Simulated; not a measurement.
# Relative stability

The two ends of one reaction step of CH₇InN₂, singlet (PBE0-D4/def2-TZVP).

A:

| atom | x (Å) | y (Å) | z (Å) |
| --- | --- | --- | --- |
| In1 | 0.0926 | -0.0951 | 0.0913 |
| N2 | 1.9747 | 0.4167 | 0.6411 |
| N3 | -0.4577 | -1.8997 | 0.8288 |
| H4 | 0.2584 | -2.5383 | 1.1407 |
| C5 | -1.1641 | 1.1324 | -1.1284 |
| H6 | 2.3906 | -0.0456 | 1.4356 |
| H7 | 2.2388 | 1.3900 | 0.6479 |
| H8 | -1.1896 | -2.4193 | 0.3692 |
| H9 | -0.6232 | 1.4432 | -2.0231 |
| H10 | -2.0608 | 0.5892 | -1.4254 |
| H11 | -1.4595 | 2.0263 | -0.5776 |

B:

In1  (-0.664, -0.535, -0.157)
N2  (1.523, -0.051, 0.814)
N3  (-0.232, -2.219, 0.664)
H4  (1.464, -1.026, 1.129)
C5  (-1.207, 1.293, -1.088)
H6  (1.620, 0.554, 1.620)
H7  (2.344, 0.062, 0.234)
H8  (-0.958, -2.924, 0.535)
H9  (-0.466, 1.550, -1.847)
H10  (-2.185, 1.208, -1.562)
H11  (-1.240, 2.087, -0.341)
(Å)

Program: an electronic-structure code. Basis: def2-TZVPP. Cores are frozen in the correlated methods. Filled d shells of the heavier atoms are correlated. Core potentials replace the inner electrons of the atoms past krypton. The def2 sets are not built for correlating such inner shells, so the correlated values are less sure here. B3LYP uses VWN-RPA correlation.

(1) Which structure is lower at CCSD(T), and by how much? (An estimate is asked for; the value comes from the calculation.)

No T1 diagnostic of these runs exceeds 0.020.

## Answers

(1) Computed: A, by 1.367 eV (electronic energy, against the other). By their contacts, A is CH₇InN₂ ([CH3][In]([NH2])[NH2]) and B is CH₇InN₂ ([CH3][In]([NH])[NH3]).

All methods give the same order:

| method | E(B) − E(A) (eV) |
| --- | --- |
| SPW92 | 1.178 |
| PBE-D4 | 1.154 |
| BLYP-D4 | 1.107 |
| r2SCAN-D4 | 1.283 |
| B97M-V | 1.270 |
| PBE0-D4 | 1.417 |
| B3LYP-D4 | 1.331 |
| r2SCAN0-D4 | 1.483 |
| BHLYP-D4 | 1.620 |
| CAM-B3LYP-D4 | 1.524 |
| wB97X-V | 1.598 |
| wB97M-V | 1.530 |
| B2PLYP | 1.298 |
| PBE-QIDH | 1.480 |
| RPA on PBE | 1.276 |
| HF | 1.990 |
| MP2 | 1.266 |
| CCSD | 1.515 |
| CCSD(T) | 1.367 |

Labels in which every atom is bracketed show which atoms are joined, not bond orders.

For scale, one of the runs: CCSD(T)/def2-TZVPP, 241 basis functions, launched by `dft run in.yaml --threads 8 --pin off --events-out ev --progress --plain --max-ram 19148MiB`. Hardware: 8 CPU threads of an Intel Xeon Platinum 8259CL, shared host. Wall time 64 s; peak host memory 5.3 GiB.
